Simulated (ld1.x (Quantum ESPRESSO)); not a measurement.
**An all-electron radial function and its pseudo partner (astatine (At))**

Columns: radius, all-electron u(r) and pseudo u(r) of the 6p shell (level -6.67 eV) of astatine in the configuration [Xe] 4f14 5d10 6s2 6p5; PBE, scalar-relativistic, TM scheme, ld1.x (Quantum ESPRESSO) 7.5.

| r (bohr) | all-electron | pseudo |
| --- | --- | --- |
| 0.103 | -0.1331 | 0.0021 |
| 0.205 | 0.0516 | 0.0084 |
| 0.308 | 0.2141 | 0.0190 |
| 0.410 | 0.0751 | 0.0340 |
| 0.513 | -0.1431 | 0.0539 |
| 0.615 | -0.2901 | 0.0786 |
| 0.718 | -0.3337 | 0.1088 |
| 0.820 | -0.2900 | 0.1444 |
| 0.923 | -0.1894 | 0.1861 |
| 1.025 | -0.0618 | 0.2332 |
| 1.128 | 0.0745 | 0.2862 |
| 1.230 | 0.2037 | 0.3431 |
| 1.332 | 0.3198 | 0.4030 |
| 1.435 | 0.4204 | 0.4640 |
| 1.538 | 0.5035 | 0.5228 |
| 1.640 | 0.5689 | 0.5758 |
| 1.743 | 0.6194 | 0.6210 |
| 1.845 | 0.6555 | 0.6557 |
| 1.948 | 0.6799 | 0.6799 |
| 2.050 | 0.6939 | 0.6939 |
| 2.153 | 0.6992 | 0.6992 |
| 2.255 | 0.6973 | 0.6973 |
| 2.358 | 0.6895 | 0.6895 |
| 2.460 | 0.6769 | 0.6769 |
| 2.562 | 0.6608 | 0.6608 |
| 2.665 | 0.6415 | 0.6415 |

Question: How many radial nodes do the two functions have?

Answer: The all-electron 6p function has n − l − 1 = 4 (the table is too coarse to show those close to the nucleus); the pseudo-wave has 0, since the states of the same l below it are removed with the core.

Question: At about which radius was the pseudo-wave matched?

Answer: 2.05 bohr. The columns agree to 0.0005 from 1.84 bohr on; several derivatives are matched, so the curves merge somewhat inside the radius.

Question: Is the pseudo-wave norm-conserving?

Answer: Yes: the TM scheme keeps the norm inside the radius equal to the all-electron one, which fixes the energy derivative of the logarithmic derivative at the level.

Timing: the calculation behind this needed 3.1 s of wall time on one thread (processor not recorded).
